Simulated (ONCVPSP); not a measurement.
**zirconium ONCV: all-electron and pseudo phase curves**

* Element: Zr (Z = 40)
* Generator: ONCVPSP 4.0.1
* Type: optimised norm-conserving Vanderbilt (ONCV)
* Functional: PBE
* Relativity: scalar-relativistic
* Frozen core: [Ar] 3d10
* Valence charge: 12
* Reference configuration: 4s2 4p6 4d2 5s2
* Partial waves: 4s+5s: rc 2.05 bohr, ncon 5, nbas 9, qcut 7.6 1/bohr, 2 projectors; 4p: rc 1.70 bohr, ncon 4, nbas 7, qcut 7.1 1/bohr, 2 projectors, debl 0.6 Ha; 4d: rc 3.10 bohr, ncon 4, nbas 9, qcut 4.1 1/bohr, 3 projectors, debl 2.3 Ha
* Local potential: polynomial inside 1.15 bohr (lpopt 5, dvloc0 0 Ha)
* Core correction: polynomial model core, fcfact 0.7

In the p channel the program set the typed energies aside and used -1.193, 0.250 Ha.

The phase is arctan(r·R′/R) of the radial function R(r), unwrapped; energies in Ha, scanned from -4 to 5 Ha. A pole is an energy at which the radial function vanishes at the test radius. The pseudo phase is shifted by a multiple of π to meet the all-electron one at the reference energy, and phase errors are pseudo minus all-electron; the curves can meet again beyond the range given. Levels narrower than the energy grid can be missing from the lists of poles.

Q: For each channel, where are the poles, and over which energies does the pseudopotential scatter like the atom?

A:

```
channel  radius (bohr)  reference energy (Ha)  poles, all-electron  poles, pseudo  unbroken range about the reference energy with phases within 0.05 rad  phase error 1 Ha above the reference energy (rad)
      s           2.08                  -0.16          -1.78, 3.84    -1.78, 3.72                                                              below 4.5                                             -0.001
      p           1.72                  -1.19                -0.12          -0.12                                                        the whole range                                             -0.000
      d           3.15                  -0.13           0.03, 2.02     0.03, 2.02                                                        the whole range                                             +0.004
```

Phases in the p channel:

| E (Ha) | all-electron | pseudo |
| --- | --- | --- |
| -3.98 | 1.212 | 1.212 |
| -3.50 | 1.147 | 1.146 |
| -3.02 | 1.035 | 1.035 |
| -2.54 | 0.804 | 0.803 |
| -2.06 | 0.190 | 0.190 |
| -1.58 | -0.803 | -0.803 |
| -1.10 | -1.267 | -1.267 |
| -0.62 | -1.460 | -1.460 |
| -0.14 | -1.568 | -1.568 |
| 0.34 | -1.647 | -1.647 |
| 0.82 | -1.718 | -1.718 |
| 1.30 | -1.796 | -1.796 |
| 1.78 | -1.900 | -1.900 |
| 2.26 | -2.068 | -2.070 |
| 2.74 | -2.411 | -2.421 |
| 3.22 | -3.151 | -3.182 |
| 3.70 | -3.892 | -3.920 |
| 4.18 | -4.233 | -4.252 |
| 4.66 | -4.394 | -4.410 |

The ONCVPSP run behind this needed 5.3 s of wall time on one thread (processor not recorded).
